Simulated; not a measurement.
`[CH3][Al]([F])[F]` + `C[SeH]` → `C[Se][Al]([F])[F]` + CH₄ at 700 K and 1 bar (ligand exchange at the Al–C bond).

Isolated molecules relaxed with PBE0-D4/def2-TZVP; ΔE leaves out vibrations. CCSD(T)/CBS is the MP2 limit (def2-TZVPP, def2-QZVPP) plus CCSD(T) − MP2 in def2-TZVPP, frozen cores. This one scheme is used for every species. For Se outer-core shells are correlated without core-valence functions, which leaves a few kJ/mol of doubt a bond. Scalar relativity is left out up to krypton. Each species was taken in one conformer, which may not be the lowest.

```
            species  CCSD(T)/CBS energy (Eh)  H − E (kJ/mol)  S (J/(mol·K))
`[CH3][Al]([F])[F]`               -481.63134           165.3          413.3
           `C[SeH]`              -2441.15625           157.6          325.3
`C[Se][Al]([F])[F]`              -2882.36734           186.0          478.6
                CH₄                -40.46206           145.9          224.0
```

H − E and S are ideal-gas, rigid-rotor, harmonic terms from PBE0-D4/def2-TZVP, for one conformer and one mirror image of each species. 1 Eh = 2625.50 kJ/mol, R = 8.31446 J/(mol·K).

Question: By hand: ΔE, ΔH, ΔS and ΔG.

Answer: ΔE = (-2882.36734) + (-40.46206) − (-481.63134) − (-2441.15625) = -0.04181 Eh = -109.8 kJ/mol. Δ(H − E) = 186.0 + 145.9 − 165.3 − 157.6 = 9.0, so ΔH = -100.8 kJ/mol. ΔS = 478.6 + 224.0 − 413.3 − 325.3 = -36.0 J/(mol·K). ΔG = -100.8 − 700 × (-36.0)/1000 = -75.6 kJ/mol.

Question: By hand: the equilibrium constant, and the temperature at which ΔG would vanish if ΔH and ΔS stayed fixed.

Answer: log₁₀ K = −ΔG/(RT ln 10) = 5.6. ΔG = 0 at ΔH/ΔS = 2800 K, far beyond where these terms or the molecules hold.

ΔH outweighs TΔS. A doubt of 5 kJ/mol in ΔE shifts log₁₀ K by 0.4 here. Other conformers and mirror images would add mixing entropy, several J/(mol·K) or more a flexible species. Modes under 60 cm⁻¹, often nearly free rotors, make the harmonic entropy too high. These are equilibria of isolated gas molecules and say nothing of rates. Largest T1 diagnostic: 0.012 (customary marks: 0.02 for closed shells, 0.045 for open ones).

Wall-clock times of runs on species here (5 to 8 atoms): PBE0-D4/def2-TZVPP single point (4 runs), 0.25 to 3 s each on 2 to 4 threads; CCSD(T)/def2-QZVPP single point, 4.8 s on 2 threads; MP2/def2-QZVPP single point (3 runs), 9 to 18 s each on 2 to 4 threads; PBE0-D4/def2-TZVP relaxation (4 runs), 0.85 to 28 s each on 2 to 4 threads; CCSD(T)/def2-TZVPP single point (4 runs), 0.55 s to 2.5 min each on 2 to 4 threads; PBE0-D4/def2-TZVP vibrational analysis (4 runs), 1.7 s to 2 min each on 2 to 4 threads. The processor was Arm Neoverse V1 (where recorded). Some hosts were shared with other jobs. The program was a development build.
